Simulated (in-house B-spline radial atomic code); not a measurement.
Settings and results of a run for Po12+ (with a hole in an inner shell). Method: Dirac-Hartree-Fock, average of configuration, Fermi nucleus of rms radius 5.5628 fm. Calculated with a B-spline radial code for spherical atoms.

Command:
```bash
python run_scf.py task.json out
```
Settings (nuclear radius in fm, mass in u):
```
Z                84
configuration    1s2 2s2 2p6 3s2 3p6 3d10 4s2 4p6 4d10 4f14 5s1 5p6 5d5
hamiltonian      dirac
method           hf
spin_polarised   False
nucleus          fermi
rms_radius       5.5628
atomic_mass      208.98243
speed_of_light   137.035999084
```

Output (hartree, bohr):
```
 radial grid: 64 intervals, B-splines of order 8, outer radius 11.4173 bohr

 iter        energy (Eh)    residual
    1      -22159.396172    1.17e+00
    2      -22176.089188    8.07e-01
    3      -22181.935547    1.49e-01
    4      -22182.198500    4.01e-02
    5      -22182.213076    1.69e-02
    6      -22182.216052    5.49e-03
    7      -22182.216266    2.59e-04
    8      -22182.216267    1.93e-05
    9      -22182.216267    7.26e-07

 total energy                    -22182.21627
 kinetic                           26021.6334
 electron-nucleus                 -55734.6083
 electron-electron                  7530.7587

 first-order corrections (not in the total)
   Gaunt                            30.1699
   retardation                      -3.1967
   frequency dependence             -0.6373
   self-energy                      23.1073
   Uehling                          -5.0611
   Wichmann-Kroll                    0.2407
   recoil                            0.0345

 orbital      occ     eigenvalue          <r>       <r^2>       <1/r>       r_max    small
 1s1/2      2.000     -3453.0040    0.0155387 0.000335615     105.129    0.009481  1.03e-01
 2s1/2      2.000      -635.5417    0.0646433  0.00501489     26.1214     0.05545  2.39e-02
 2p1/2      2.000      -610.1410    0.0529817  0.00352576     26.0306     0.04047  2.40e-02
 2p3/2      4.000      -519.7294    0.0621106   0.0046998     20.5128     0.04838  2.10e-02
 3s1/2      2.000      -163.0434     0.167855   0.0323886     9.58299      0.1559  8.11e-03
 3p1/2      2.000      -151.6274     0.158654    0.029431     9.48134      0.1453  8.05e-03
 3p3/2      4.000      -131.0574     0.175161   0.0356623     8.04116      0.1611  7.18e-03
 3d3/2      4.000      -112.6063     0.152189   0.0271937     7.92167       0.125  7.03e-03
 3d5/2      6.000      -108.3002     0.157182   0.0288796     7.60589      0.1293  6.80e-03
 4s1/2      2.000       -45.4694     0.369761    0.154357      4.0605        0.35  2.80e-03
 4p1/2      2.000       -40.4615     0.370069    0.155805     3.95588      0.3474  2.71e-03
 4p3/2      4.000       -35.2793     0.402787    0.184251     3.48169      0.3783  2.40e-03
 4d3/2      4.000       -27.0989     0.405776    0.189893     3.28276      0.3692  2.19e-03
 4d5/2      6.000       -26.1200     0.416347    0.199666     3.17382      0.3787  2.11e-03
 4f5/2      6.000       -15.4357     0.419602    0.207918     2.86105      0.3324  1.76e-03
 4f7/2      8.000       -15.2069     0.425156    0.213301     2.81996      0.3368  1.72e-03
 5s1/2      1.000       -14.7342      0.79091     0.69704     1.75401      0.7475  8.20e-04
 5p1/2      2.000       -12.6334     0.828713    0.767692     1.65151      0.7756  7.46e-04
 5p3/2      4.000       -11.4864     0.894894    0.893541     1.49071      0.8397  6.57e-04
 5d3/2      2.000        -8.7169     0.997108     1.11706     1.31493      0.9199  5.36e-04
 5d5/2      3.000        -8.5415      1.01927     1.16633     1.28009      0.9416  5.16e-04
```

Cost of the run: 1.4 s on 1 thread of Intel(R) Xeon(R) Platinum 8488C (shared host).

For the Dirac Hamiltonian the kinetic term is c α·p + (β - 1)c².
